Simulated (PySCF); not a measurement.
Mapped SMILES: `[CH3:1][C@H:2]1[CH2:3][C:4]12[CH:5]=[CH:6][CH:7]=[CH:8]2`. Hydrogens are named by the atom that carries them. Ha(C3) is cis to C1 on the ring; Hb(C3) is trans to C1 on the ring.

GIAO PBE0/pcSseg-1 shifts (PySCF, gas phase, non-relativistic, equivalent atoms averaged), each against references optimised in the same way as the molecule (TMS).

On the GFN2-xTB geometry: C5 148.7, C8 143.3, C7 138.1, C6 135.2, C4 47.0, C2 26.7, C3 23.8, C1 20.4, H(C7) 6.77, H(C6) 6.65, H(C8) 6.45, H(C5) 6.30, H(C2) 2.02, Hb(C3) 1.72, Ha(C3) 1.43, H(C1) 1.38 ppm.

**Question.** What changes on the PBE0-D3(BJ)/def2-SVP geometry?

**Answer.** 
```tsv
atoms	δ (ppm)	change
C5	148.3	-0.4
C8	143.2	-0.1
C7	138.5	+0.4
C6	135.8	+0.6
C4	45.4	-1.6
C2	25.5	-1.2
C3	23.5	-0.3
C1	19.6	-0.8
H(C7)	6.66	-0.11
H(C6)	6.55	-0.10
H(C8)	6.38	-0.07
H(C5)	6.22	-0.08
H(C2)	1.84	-0.18
Hb(C3)	1.67	-0.05
Ha(C3)	1.39	-0.04
H(C1)	1.29	-0.09
```

Bonds between heavy atoms that differ most (equivalent bonds averaged): C6–C7 1.444 → 1.460 Å, C7–C8 1.345 → 1.355 Å, C5–C6 1.345 → 1.354 Å, C8–C4 1.469 → 1.476 Å, C4–C2 1.528 → 1.534 Å. Mean change of bonds to hydrogen: C–H +0.014 Å.

Of two timed runs behind this (PBE0/pcSseg-1 NMR shielding; inputs of 18 atoms), the shorter needed 22 s of wall time and the longer 42 s, on one thread (processor not recorded).
